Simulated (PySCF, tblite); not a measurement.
Isomers of C7H7F, one GFN2-xTB conformer each. Single-point energies are computed at PBE0/pcSseg-1 (PySCF, gas phase, no added dispersion term), electronic only.

```csv
SMILES,GFN2-xTB relative energy (kcal/mol)
C#C[C@]1(CF)[C@@H]2C[C@@H]21,17.9
C#C[C@@H]1C(F)=C[C@H]1C,0.0
CC#CC1=C(CF)C1,16.9
```

Conformers: `[CH:1]#[C:2][C@:3]1([CH2:4][F:5])[C@@H:6]2[CH2:7][C@H:8]12` with C2–C3–C4–F5 180°; `[CH3:1][C:2]#[C:3][C:4]1=[C:5]([CH2:6][F:7])[CH2:8]1` with C4–C5–C6–F7 1°.

**Question.** What does PBE0/pcSseg-1 give for the same structures?

**Answer.** 
```json
{"SMILES": "C#C[C@@H]1C(F)=C[C@H]1C", "PBE0/pcSseg-1 E (Eh)": "-370.20666", "PBE0/pcSseg-1 (kcal/mol)": "0.0", "GFN2-xTB (kcal/mol)": "0.0", "point group": "C1"}
{"SMILES": "CC#CC1=C(CF)C1", "PBE0/pcSseg-1 E (Eh)": "-370.18213", "PBE0/pcSseg-1 (kcal/mol)": "15.4", "GFN2-xTB (kcal/mol)": "16.9", "point group": "–"}
{"SMILES": "C#C[C@]1(CF)[C@@H]2C[C@@H]21", "PBE0/pcSseg-1 E (Eh)": "-370.17832", "PBE0/pcSseg-1 (kcal/mol)": "17.8", "GFN2-xTB (kcal/mol)": "17.9", "point group": "Cs"}
```

Both levels put the same isomer lowest; measured from each level's own lowest isomer, the values differ by up to 1.5 kcal/mol (CC#CC1=C(CF)C1: 16.9 against 15.4). As drawn, the lowest has a four-membered ring and a C=C bond outside aromatic rings, which the highest lacks; the highest has a three-membered ring and a quaternary carbon, which the lowest lacks. Neighbours under 2.5 kcal/mol apart (CC#CC1=C(CF)C1 and C#C[C@]1(CF)[C@@H]2C[C@@H]21) can change places with a better method, another conformer or zero-point energy.

**Question.** Which frontier levels, dipoles and rotational constants go with these structures?

**Answer.** 
| SMILES | HOMO (eV, PBE0/pcSseg-1) | LUMO (eV) | dipole (D) | A, B, C (MHz) |
| --- | --- | --- | --- | --- |
| C#C[C@@H]1C(F)=C[C@H]1C | -7.40 | 0.32 | 1.81 | 2396, 1988, 1208 |
| CC#CC1=C(CF)C1 | -6.50 | -0.80 | 1.10 | 3771, 937.7, 762.0 |
| C#C[C@]1(CF)[C@@H]2C[C@@H]21 | -7.61 | 0.89 | 0.59 | 2922, 1992, 1303 |

**Question.** What happens when harmonic zero-point energies from GFN2-xTB frequencies are added?

**Answer.** 
```json
{"SMILES": "C#C[C@@H]1C(F)=C[C@H]1C", "ZPE (kcal/mol)": "71.6", "electronic (kcal/mol)": "0.0", "with ZPE (kcal/mol)": "0.0"}
{"SMILES": "CC#CC1=C(CF)C1", "ZPE (kcal/mol)": "70.4", "electronic (kcal/mol)": "15.4", "with ZPE (kcal/mol)": "14.2"}
{"SMILES": "C#C[C@]1(CF)[C@@H]2C[C@@H]21", "ZPE (kcal/mol)": "71.2", "electronic (kcal/mol)": "17.8", "with ZPE (kcal/mol)": "17.3"}
```

The zero-point energies span 1.2 kcal/mol. The order is unchanged.

Wall times with 15 atoms in the input: PBE0/pcSseg-1 NMR shielding in PySCF (3 runs), 44 to 55 s each. They ran on one thread of Arm Neoverse N1. The times give a sense of scale. The hosts were shared with other jobs.
